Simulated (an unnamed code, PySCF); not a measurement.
Process, species as SMILES: [CH3][Ge]([CH3])([F])[F] -> [CH3][Ge]([CH3])[F] + F atom (the F-Ge bond at the site shown breaks; other sites are not compared here)
Each molecule is optimised on its own at B3LYP-D3(BJ)/def2-TZVP (unnamed code).
Geometry of the first species:
SMILES: [CH3][Ge]([CH3])([F])[F]
```xyz
11

C      1.7168    -0.8963    -0.2090
Ge     0.0006    -0.0193    -0.0034
C     -1.6619    -1.0085    -0.1233
F      0.0121     0.8091     1.5363
F     -0.0722     1.2792    -1.1719
H      1.7847    -1.3578    -1.1936
H      2.5071    -0.1546    -0.1049
H      1.8392    -1.6616     0.5566
H     -2.4934    -0.3207     0.0220
H     -1.7489    -1.4751    -1.1039
H     -1.6945    -1.7789     0.6463
```
Charge 0, spin multiplicity 1.

Wanted: bond dissociation energy (enthalpy at 298 K, with B3LYP-D3(BJ) rigid-rotor harmonic-oscillator terms from PySCF), in kcal/mol. Correlated levels leave the core frozen unless marked. Open shells are spin-unrestricted. Spin-orbit coupling is left out. The frozen core is the preceding noble-gas configuration, with the filled d and f shells of earlier blocks. Non-relativistic. CBS marks a two-point X^-3 extrapolation of the correlation energy; Hartree-Fock from the larger set.

| level | program | bond dissociation energy (kcal/mol) |
|---|---|---|
| HF/6-31G | unnamed code | 88.7 |
| B97M-V/def2-TZVPD | unnamed code | 135.0 |
| PBE0/STO-3G | unnamed code | 111.8 |
| PBE0/6-31G* | unnamed code | 132.4 |
| PBE0-D4/def2-TZVP | unnamed code + dftd4 | 131.5 |
| PBE0/def2-QZVPP | unnamed code | 131.5 |
| BHLYP/def2-TZVPD | unnamed code | 126.0 |
| HSE06-D4/def2-TZVPD | unnamed code + dftd4 | 131.4 |
| CAM-B3LYP-D4/def2-TZVPD | unnamed code + dftd4 | 135.1 |
| B2GP-PLYP-D4/def2-TZVPD | unnamed code + dftd4 | 135.4 |
| B2GP-PLYP/def2-TZVPD | unnamed code | 135.1 |
| PBE-QIDH/def2-TZVPD | unnamed code | 134.6 |
| RPA@PBE/cc-pVTZ | unnamed code | 124.2 |
| MP2/cc-pVTZ | unnamed code | 142.7 |
| MP2/CBS(cc-pVTZ,cc-pVQZ) | unnamed code | 147.5 |
| RI-MP2/cc-pVTZ | unnamed code | 142.7 |
| SCS-MP2/STO-3G | unnamed code | 86.8 |
| SCS-MP2/6-31G* | unnamed code | 136.8 |
| CCSD/CBS(cc-pVTZ,cc-pVQZ) | unnamed code | 137.1 |
| CCSD(T)/6-31G | unnamed code | 117.9 |
| CCSD(T)/CBS(cc-pVTZ,cc-pVQZ) | unnamed code | 139.9 |
